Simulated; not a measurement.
Computed with an electronic-structure code on PBE0-D4/def2-TZVP structures; ΔE is electronic, products minus reactants. CCSD(T)/CBS adds triple-zeta CCSD(T) − MP2 to the extrapolated MP2 energy (def2 sets, frozen cores). This one scheme is used for every species. For Se outer-core shells are correlated without core-valence functions, which leaves a few kJ/mol of doubt a bond. Scalar relativity is left out up to krypton. Each species was taken in one conformer, which may not be the lowest. Close contacts that the SMILES don't draw, and that count in the energies: Se···Al 2.74 Å in `[OH][Al]([F])[CH2][SeH]`.

Reaction (formal exchange of groups at the Al–N bond): `[NH2][Al]([OH])[F]` + `N#CC[SeH]` → `[OH][Al]([F])[CH2][SeH]` + `N#CN`

`[NH2][Al]([OH])[F]`:

Cartesian coordinates in Å:
```
N -0.764 0.042 0.950
Al 0.544 0.314 -0.189
O 0.757 -0.530 -1.633
F 1.652 1.475 0.167
H -0.873 0.557 1.807
H -1.500 -0.635 0.847
H 0.185 -1.224 -1.949
```

`N#CC[SeH]`:

```xyz
7

N     1.537   -1.760    0.963
C     0.758   -1.079    0.462
C    -0.214   -0.212   -0.162
Se    0.230    1.660    0.261
H    -1.208   -0.442    0.220
H    -0.191   -0.353   -1.242
H    -0.911    2.185   -0.502
```

`[OH][Al]([F])[CH2][SeH]`:

Z-matrix (Å, degrees):
```
Al
F 1 1.652
C 1 1.923 2 119.7
O 1 1.691 2 120.7 3 176.1
Se 1 2.739 2 113.2 3 -52.5
H 3 1.086 1 125.0 2 152.7
H 3 1.090 1 115.7 2 9.5
H 4 0.955 1 123.5 2 9.6
H 5 1.470 1 82.7 2 -145.7
```

`N#CN`:

```xyz
5

N     1.708   -0.772    0.331
C     0.649   -0.351    0.153
N    -0.600    0.086   -0.028
H    -0.863    0.881    0.534
H    -0.895    0.156   -0.990
```

```tsv
species	HF/CBS(def2) energy (Eh)
`[NH2][Al]([OH])[F]`	-472.73927
`N#CC[SeH]`	-2531.86806
`[OH][Al]([F])[CH2][SeH]`	-2856.58455
`N#CN`	-147.98089
```

Problem. Work out ΔE.

Solution. ΔE = (-2856.58455) + (-147.98089) − (-472.73927) − (-2531.86806) = 0.04189 Eh = +26.3 kcal/mol. CCSD(T)/CBS gives +23.5 kcal/mol.

Largest T1 diagnostic among the species: 0.014.

Leaving LDA and LC-ωPBE aside and taking each functional with its dispersion term where it has one, the values, not all of them listed here, spread over 5.5 kcal/mol, from PBE-D4 to B2PLYP. LDA lies −1.8 kcal/mol from PBE without D4. From PBE to PBE0 (25 % exact exchange), in def2-TZVPP and without D4, ΔE moves by +1.1 kcal/mol. At CCSD(T), def2-SVP lies −3.5 kcal/mol from the extrapolated value and def2-TZVPP −0.3 kcal/mol.

Wall times of runs on species here (5 to 9 atoms): PBE-D4/def2-TZVPP single point (4 runs), 0.85 to 2.8 s each; PBE0-D4/def2-TZVPP single point (4 runs), 0.85 to 3.9 s each; LC-wPBE/def2-TZVPP single point (3 runs), 0.95 to 3.3 s each; PBE0-D4/def2-TZVP relaxation (4 runs), 7.5 to 50 s each; CCSD(T)/def2-TZVPP single point (4 runs), 2.7 s to 3.6 min each; PBE0-D4/def2-TZVP vibrational analysis (4 runs), 12 s to 2.7 min each. They ran on 2 to 4 threads of various Arm Neoverse processors (where recorded). Some hosts were shared, so the times are rough. The program was a development build.
